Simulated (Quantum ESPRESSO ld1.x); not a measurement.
The run below uses ld1.x (Quantum ESPRESSO 7.5).

```
 &input
    atom='U',
    iswitch=1,
    rel=1,
    lsd=1,
    dft='PZ',
    config='[Kr] 4d3',
    verbosity='high',
    prefix='ld1',
    max_out_wfc=37,
    file_charge='ld1.rho',
 /
```

Command: `OMP_NUM_THREADS=1 ld1.x < ld1.in > ld1.out`

Standard output:

```
     Program LD1 v.7.5 starts

     --------------------------- All-electron run ----------------------------

     scalar relativistic calculation

     atomic number is 92.00
     dft =PZ   lsd =1 sic =0 latt =0  beta=0.20 tr2=1.0E-14
     Exchange-correlation= PZ
                           (   1   1   0   0   0   0   0)
     mesh =2141 r(mesh) =  99.30654 a.u. xmin = -8.00 dx = 0.00800
     1 Ry =  13.60569312 eV, c = 137.03599908

     n l     nl                  e(Ry)          e(Ha)          e(eV)
     1 0     1S 1( 1.00)   -8735.133226225   -4367.566613113-118847.5420645
     2 0     2S 1( 1.00)   -1801.733564747    -900.866782373 -24513.8339713
     2 1     2P 1( 3.00)   -1531.600450495    -765.800225247 -20838.4857165
     3 0     3S 1( 1.00)    -602.778432061    -301.389216031  -8201.2183678
     3 1     3P 1( 3.00)    -527.276001882    -263.638000941  -7173.9554727
     4 0     4S 1( 1.00)    -279.798685726    -139.899342863  -3806.8550542
     4 1     4P 1( 3.00)    -252.125360717    -126.062680358  -3430.3402864
     3 2     3D 1( 5.00)    -463.936176122    -231.968088061  -6312.1732410
     4 2     4D 1( 3.00)    -227.011328446    -113.505664223  -3088.6464703
     1 0     1S 2( 1.00)   -8735.117573851   -4367.558786926-118847.3291031
     2 0     2S 2( 1.00)   -1801.402261864    -900.701130932 -24509.3263660
     2 1     2P 2( 3.00)   -1531.308364806    -765.654182403 -20834.5116882
     3 0     3S 2( 1.00)    -602.547857398    -301.273928699  -8198.0812397
     3 1     3P 2( 3.00)    -527.026982637    -263.513491319  -7170.5673933
     4 0     4S 2( 1.00)    -279.005479120    -139.502739560  -3796.0629285
     4 1     4P 2( 3.00)    -251.346214507    -125.673107253  -3419.7394622
     3 2     3D 2( 5.00)    -463.624637726    -231.812318863  -6307.9345452
     4 2     4D 2( 0.00)    -226.227800661    -113.113900331  -3077.9860317

     final scf error:  9.7E-15 reached in  24 iterations

     Etot =  -51732.400120 Ry,  -25866.200060 Ha, -703855.160554 eV
     Total magnetization:    3.00 Bohr mag.

     Ekin =   61626.089087 Ry,   30813.044544 Ha,  838465.656491 eV
     Encl = -122613.497733 Ry,  -61306.748867 Ha,-1668241.622895 eV
     Eh   =    9939.581775 Ry,    4969.790888 Ha,  135234.899407 eV
     Exc  =    -684.573250 Ry,    -342.286625 Ha,   -9314.093558 eV

     normalization and overlap integrals

     s(1S/1S) =  1.000000  <r> =   0.0136  <r2> =    0.0003  r(max) =   0.0081
     s(1S/2S) = -0.054211
     s(1S/3S) = -0.023951
     s(1S/4S) = -0.013354
     s(2S/2S) =  1.000000  <r> =   0.0573  <r2> =    0.0039  r(max) =   0.0481
     s(2S/3S) = -0.015783
     s(2S/4S) = -0.008334
     s(2P/2P) =  1.000000  <r> =   0.0534  <r2> =    0.0035  r(max) =   0.0413
     s(2P/3P) = -0.011918
     s(2P/4P) = -0.006146
     s(3S/3S) =  1.000000  <r> =   0.1463  <r2> =    0.0245  r(max) =   0.1362
     s(3S/4S) = -0.006251
     s(3P/3P) =  1.000000  <r> =   0.1499  <r2> =    0.0260  r(max) =   0.1384
     s(3P/4P) = -0.005281
     s(4S/4S) =  1.000000  <r> =   0.2943  <r2> =    0.0975  r(max) =   0.2889
     s(4P/4P) =  1.000000  <r> =   0.3084  <r2> =    0.1077  r(max) =   0.3031
     s(3D/3D) =  1.000000  <r> =   0.1358  <r2> =    0.0214  r(max) =   0.1124
     s(3D/4D) = -0.003995
     s(4D/4D) =  1.000000  <r> =   0.3058  <r2> =    0.1070  r(max) =   0.2983
     s(1S/1S) =  1.000000  <r> =   0.0136  <r2> =    0.0003  r(max) =   0.0081
     s(1S/2S) = -0.054215
     s(1S/3S) = -0.023954
     s(1S/4S) = -0.013351
     s(2S/2S) =  1.000000  <r> =   0.0573  <r2> =    0.0039  r(max) =   0.0481
     s(2S/3S) = -0.015786
     s(2S/4S) = -0.008333
     s(2P/2P) =  1.000000  <r> =   0.0534  <r2> =    0.0035  r(max) =   0.0413
     s(2P/3P) = -0.011922
     s(2P/4P) = -0.006141
     s(3S/3S) =  1.000000  <r> =   0.1462  <r2> =    0.0245  r(max) =   0.1362
     s(3S/4S) = -0.006250
     s(3P/3P) =  1.000000  <r> =   0.1498  <r2> =    0.0260  r(max) =   0.1384
     s(3P/4P) = -0.005279
     s(4S/4S) =  1.000000  <r> =   0.2943  <r2> =    0.0975  r(max) =   0.2889
     s(4P/4P) =  1.000000  <r> =   0.3085  <r2> =    0.1078  r(max) =   0.3031
     s(3D/3D) =  1.000000  <r> =   0.1358  <r2> =    0.0214  r(max) =   0.1124
     s(3D/4D) = -0.003993
     s(4D/4D) =  1.000000  <r> =   0.3060  <r2> =    0.1071  r(max) =   0.2983

     ------------------------ End of All-electron run ------------------------
```

Run on one thread of a shared host, so times are rough (Intel(R) Xeon(R) Processor @ 2.60GHz): 0.68 s of CPU time, 0.72 s wall, 24 iterations on 2141 mesh points.
